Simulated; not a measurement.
Results at the PBE0-D4/def2-TZVP geometry: HOMO energy (PBE0/def2-TZVPP) -7.84 eV; size of the dipole moment (B3LYP/def2-TZVPP) 2.43 D; LUMO energy (PBE0/def2-TZVPP) -1.37 eV.

Each molecule was computed in one conformer, which needn't be the lowest.

**Question.** Which molecule gave them?
A. `FC1=CB1`
B. `O=C[SiH2][SiH3]`
C. `[SiH3][AlH][SH]`
D. `BC(Cl)C(=C)F`

**Answer.** D. The others give `[SiH3][AlH][SH]`: -7.81, 0.93, -1.78; `O=C[SiH2][SiH3]`: -7.07, 2.25, -1.75; `FC1=CB1`: -8.62, 1.10, -0.25.

B3LYP here is the variant with VWN-RPA as its local correlation; programs differ in this.

Wall times of runs on species here: PBE0-D4/def2-TZVP vibrational analysis (3 runs), 20 s to 2.3 min each. They ran on 2 threads of AMD EPYC 9R45 or Arm Neoverse V2. Shared hosts; development build.
